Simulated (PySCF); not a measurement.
**[Ce(CN)2]+ at several levels of theory**

Computed with PySCF 2.14.0 (density fitting, no spin-orbit coupling) at the geometry relaxed with PBE0:

```xyz
5
[Ce(CN)2]+ (singlet in the valence; each metal's 4f electrons, 1 of them, lie in its core potential, out of spins and levels)
Ce    0.0000    0.0000   -0.6196
C     1.9588    0.0000    0.6959
N     2.9671    0.0000    1.2865
C    -1.9588    0.0000    0.6959
N    -2.9671    0.0000    1.2865
```

| level | basis | state | HOMO (eV) | gap (eV) | charge on Ce1 (e) | population of f-type functions on Ce1 (polarisation alone where 4f lies in the core) | dipole about the centre of mass (D) | largest force component (eV/Å) |
| --- | --- | --- | --- | --- | --- | --- | --- | --- |
| PBE0 | Ce lcecp-1-SVP with ECP47, C def2-SVP, N def2-SVP | singlet | -13.90 | 5.58 | 1.67 | 0.04 | 8.51 | 0.01 |
| wB97X | the same | singlet | -16.25 | 10.09 | 1.73 | 0.04 | 9.08 | 0.57 |
| B3LYP | the same | singlet | -13.59 | 5.02 | 1.60 | 0.04 | 8.41 | 0.22 |

In the lcecp rows the 4f levels are missing from HOMO and gap, and the state counts the valence alone.

Charges are Mulliken's, which hang on the basis. The relaxation used the grid (50, 194), these runs (75, 302) or, all-electron (x2c bases, spin-free X2C Hamiltonian), (99, 590).

Q: What does PBE0 with Ce lcecp-1-TZVP with ECP47, C def2-TZVP, N def2-TZVP give here?

A: state singlet, HOMO (eV) -13.88, gap (eV) 5.59, charge on Ce1 (e) 1.93, population of f-type functions on Ce1 (polarisation alone where 4f lies in the core) 0.04, dipole about the centre of mass (D) 8.65, largest force component (eV/Å) 0.78. Time: 11 s on 2 threads of Arm Neoverse V1, with other jobs on the host, from free ions and atoms.

In the first row's basis the gap widens with exact exchange: 5.0 to 5.6 eV for B3LYP, PBE0 (a fixed share); 10.1 eV for wB97X (rising or full at long range).

An lcecp potential fixes the number of 4f electrons, so in runs with it no electron can move into or out of that shell.
